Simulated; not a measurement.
System: SiICl, charge 0, singlet. As in other dihalosilylenes, the singlet is the ground state. SiICl (SMILES Cl[Si]I).
B3LYP-D3(BJ)/def2-TZVP minimum from the program:
```
Si
Cl 1 2.0907
I 1 2.5063 2 102.37
```

Total energies in def2-TZVPP, 18 correlated electrons, 19 frozen orbitals. Open shells are spin-unrestricted; no spin-orbit coupling. Correlated methods leave the cores frozen (noble-gas shells, and filled d and f shells in the p block). Past Kr the def2 sets carry scalar-relativistic core potentials. Spin-orbit terms, left out, reach several kcal/mol for Br and I, and more for heavier atoms. The restricted determinant of ClISi (Cl[Si]I, singlet) is unstable towards broken spin symmetry in at least one set run.

```json
[
 {"method": "HF", "program": "unnamed code", "energy (Eh)": "-1045.17253", "minus CCSDT(Q) (mEh)": "483.54"},
 {"method": "MP2", "program": "unnamed code", "energy (Eh)": "-1045.59322", "minus CCSDT(Q) (mEh)": "62.85"},
 {"method": "CCSD", "program": "unnamed code", "energy (Eh)": "-1045.63073", "minus CCSDT(Q) (mEh)": "25.34"},
 {"method": "CCSD(T)", "program": "unnamed code", "energy (Eh)": "-1045.65335", "minus CCSDT(Q) (mEh)": "2.73"},
 {"method": "CCSDT(Q)", "program": "unnamed code", "energy (Eh)": "-1045.65608", "minus CCSDT(Q) (mEh)": "0.00"}
]
```

Rough core times of the program's runs on a shared machine: CCSD(T) under 20 s, CCSDT(Q) 50 min.
